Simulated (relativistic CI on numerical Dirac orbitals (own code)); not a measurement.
# Sensitivity of the levels of Sg LXIV to α and to the nuclear radius

These numbers are calculated, not measured: Dirac-Coulomb-Breit CI, separate exchange-only KLI orbitals for each configuration, derivatives by finite differences, unscaled Slater integrals, QED left out (own radial code, finite nucleus).

Configurations in the expansion (outside the closed core [Ar] 3d10): 4s2 4p6 4d7, 4s2 4p6 4d6 4f, 4s2 4p5 4d8, 4s2 4p4 4d9, 4s 4p6 4d8, 4p6 4d9, 4s2 4p6 4d6 5s, 4s 4p5 4d9. Levels of other configurations are missing.

With x = (α/α₀)² − 1 an excitation energy changes as ω = ω₀ + qx; K = 2q/ω₀ is the relative enhancement. Terms are leading LS components, so labels can repeat. The field-shift factor is F = δν/δ⟨r²⟩ for the transition from the lowest level.

Lowest level 4s2 4p6 4d7 4F_9/2.

```
              Level  ω₀ (cm⁻¹)   q (cm⁻¹)      K  F (GHz/fm²)
 4s2 4p6 4d7 2P_3/2      63607       5589  0.176        -4.68
 4s2 4p6 4d7 2D_5/2     107378       9755  0.182         2.46
 4s2 4p6 4d7 4F_7/2     916404     982100   2.14          184
 4s2 4p6 4d7 4F_9/2     952881     976700   2.05          185
 4s2 4p6 4d7 4P_3/2     967013     985200   2.04          185
 4s2 4p6 4d7 4P_5/2     981855     987600   2.01          185
 4s2 4p6 4d7 2P_1/2     984716     985000      2          178
4s2 4p6 4d7 2H_11/2    1001929     974900   1.95          189
 4s2 4p6 4d7 2F_7/2    1038587     983600   1.89          186
 4s2 4p6 4d7 2F_5/2    1052652     980100   1.86          187
 4s2 4p6 4d7 2D_3/2    1151917     987000   1.71          191
 4s2 4p6 4d7 4F_5/2    1869679  1.963e+06    2.1          368
 4s2 4p6 4d7 4P_3/2    1892445  1.967e+06   2.08          365
```

At this charge energies of transitions that change n are usually good to better than 1 %, and those within a shell (Δn = 0) to a few per cent.
